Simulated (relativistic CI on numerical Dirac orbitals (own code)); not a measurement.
Line list: Electric-dipole lines, Fl69+

Computed by Dirac-Coulomb-Breit CI, separate exchange-only KLI orbitals for each configuration, model QED (radiative potential, 1s self-energy scaled to tabulated hydrogen-like ionisation energies up to Z = 110 and extrapolated), unscaled Slater integrals (own radial code, finite nucleus).

Configuration list (outside the closed core [Ar] 3d10): 4s²4p⁶4d⁹, 4s²4p⁶4d⁸4f, 4s²4p⁵4d¹⁰, 4s²4p⁵4d⁹4f, 4s4p⁶4d¹⁰, 4s4p⁶4d⁹4f, 4s²4p⁶4d⁸5s, 4s²4p⁶4d⁷4f5s, 4s²4p⁶4d⁸5p, 4s²4p⁶4d⁸5d, 4s²4p⁵4d⁹5s, 4s²4p⁶4d⁷5s², 4s²4p⁶4d⁶4f5s², 4s²4p⁵4d⁷4f5s², 4s4p⁶4d⁷4f5s². Double excitations out of closed p, d and f shells are left out; levels of such configurations are missing from the list, as are those of other unlisted configurations, and high levels can miss mixing partners.

```tsv
λ vac (nm)	Lower	Upper	A (s⁻¹)	log gf	S velocity/length
0.78062	4s²4p⁶4d⁹ ²D5/2 [1]	4s²4p⁶4d⁸5p ⁴D°3/2 [185]	2.41e+13	-0.06	0.91
0.78079	4s²4p⁶4d⁹ ²D5/2 [1]	4s²4p⁶4d⁸5p ²F°7/2 [184]	2.49e+13	0.26	0.91
0.78292	4s²4p⁶4d⁹ ²D5/2 [1]	4s²4p⁶4d⁸5p ²D°5/2 [182]	1.71e+13	-0.03	0.92
0.91894	4s²4p⁶4d⁹ ²D3/2 [2]	4s²4p⁵4d¹⁰ ²P°1/2 [177]	8.20e+13	0.32	0.99
1.9714	4s²4p⁵4d¹⁰ ²P°3/2 [29]	4s²4p⁵4d⁹4f ²D5/2 [147]	1.03e+13	0.56	0.73
1.9906	4s²4p⁶4d⁹ ²D5/2 [1]	4s²4p⁶4d⁸4f ²D°3/2 [62]	5.83e+12	0.14	0.81
1.9937	4s²4p⁶4d⁹ ²D5/2 [1]	4s²4p⁶4d⁸4f ²P°3/2 [61]	1.24e+13	0.47	0.80
2.0228	4s²4p⁶4d⁹ ²D5/2 [1]	4s²4p⁶4d⁸4f ²D°5/2 [56]	9.69e+12	0.55	0.72
2.0266	4s²4p⁶4d⁹ ²D3/2 [2]	4s²4p⁶4d⁸4f ²F°5/2 [80]	4.71e+12	0.24	0.80
2.0268	4s²4p⁶4d⁹ ²D5/2 [1]	4s²4p⁶4d⁸4f ²F°7/2 [55]	1.29e+13	0.80	0.80
2.0350	4s²4p⁶4d⁹ ²D5/2 [1]	4s²4p⁶4d⁸4f ⁴P°5/2 [53]	2.34e+12	-0.06	0.71
2.0399	4s²4p⁶4d⁹ ²D3/2 [2]	4s²4p⁶4d⁸4f ²F°5/2 [79]	8.79e+12	0.52	0.80
2.0591	4s²4p⁶4d⁹ ²D3/2 [2]	4s²4p⁶4d⁸4f ²D°3/2 [77]	1.06e+13	0.43	0.71
2.2361	4s²4p⁶4d⁸4f ²F°5/2 [3]	4s²4p⁵4d⁹4f ⁴D3/2 [97]	3.39e+12	0.01	0.87
2.2432	4s²4p⁶4d⁸4f ⁴P°3/2 [4]	4s²4p⁵4d⁹4f ⁴P1/2 [99]	7.20e+12	0.04	0.87
2.2493	4s²4p⁶4d⁸4f ²H°11/2 [20]	4s²4p⁵4d⁹4f ²G9/2 [120]	3.71e+12	0.45	0.88
2.2502	4s²4p⁶4d⁸4f ⁴I°15/2 [15]	4s²4p⁵4d⁹4f ⁴H13/2 [116]	6.60e+12	0.85	0.87
2.2524	4s²4p⁶4d⁸4f ²I°13/2 [6]	4s²4p⁵4d⁹4f ²H11/2 [100]	6.83e+12	0.79	0.87
2.2555	4s²4p⁶4d⁸4f ⁴F°7/2 [5]	4s²4p⁵4d⁹4f ⁴F5/2 [96]	3.87e+12	0.25	0.88
2.2569	4s²4p⁶4d⁸4f ⁴H°13/2 [18]	4s²4p⁵4d⁹4f ⁴G11/2 [118]	5.00e+12	0.66	0.87
2.2626	4s²4p⁶4d⁸4f ⁴H°11/2 [9]	4s²4p⁵4d⁹4f ⁴G9/2 [101]	5.96e+12	0.66	0.87
2.2626	4s²4p⁶4d⁸4f ²H°9/2 [12]	4s²4p⁵4d⁹4f ²G7/2 [103]	3.67e+12	0.35	0.88
2.2707	4s²4p⁶4d⁸4f ⁴G°9/2 [7]	4s²4p⁵4d⁹4f ²G7/2 [98]	5.24e+12	0.51	0.88
2.3607	4s²4p⁶4d⁸4f ⁴G°9/2 [7]	4s²4p⁵4d⁹4f ⁴G9/2 [89]	1.63e+12	0.13	0.94
2.3735	4s²4p⁶4d⁸4f ²H°9/2 [12]	4s²4p⁵4d⁹4f ²H9/2 [95]	2.39e+12	0.30	0.94
2.3928	4s²4p⁶4d⁸4f ²I°13/2 [6]	4s²4p⁵4d⁹4f ²I13/2 [87]	1.53e+12	0.26	0.97
2.5483	4s²4p⁶4d⁹ ²D3/2 [2]	4s²4p⁶4d⁸4f ²D°3/2 [72]	3.14e+12	0.09	0.67
2.5883	4s²4p⁶4d⁹ ²D3/2 [2]	4s²4p⁶4d⁸4f ²F°5/2 [70]	2.30e+12	0.14	0.76
2.5921	4s²4p⁶4d⁹ ²D5/2 [1]	4s²4p⁶4d⁸4f ²F°7/2 [28]	2.16e+12	0.24	0.76
2.5954	4s²4p⁶4d⁹ ²D5/2 [1]	4s²4p⁶4d⁸4f ²D°5/2 [27]	2.12e+12	0.11	0.66
```

Terms are leading LS components. Brackets give the number of a level in order of energy, since labels repeat. The list gives strong lines, with weight on those to low levels, among the lowest 200 of 2742 levels, so that lines to higher ones, which can be the strongest, are missing. Levels whose partners in the same complex of configurations lie outside the list can be far off, and so can their lines. Rates are taken at the computed energies, electric ones in the length gauge. A velocity-to-length ratio far from 1 marks an uncertain rate.

At this charge energies of transitions that change n are usually good to better than 1 %, and those within a shell (Δn = 0) to a few per cent.

LS names give the leading component of a level, which can be under half, so a name can repeat, a term be missing and a line seem to break the LS rules.

Time and hardware: the run behind this needed 2 s (wall time) on one thread of Arm Neoverse V1. The host was shared with other jobs, which can slow a run.
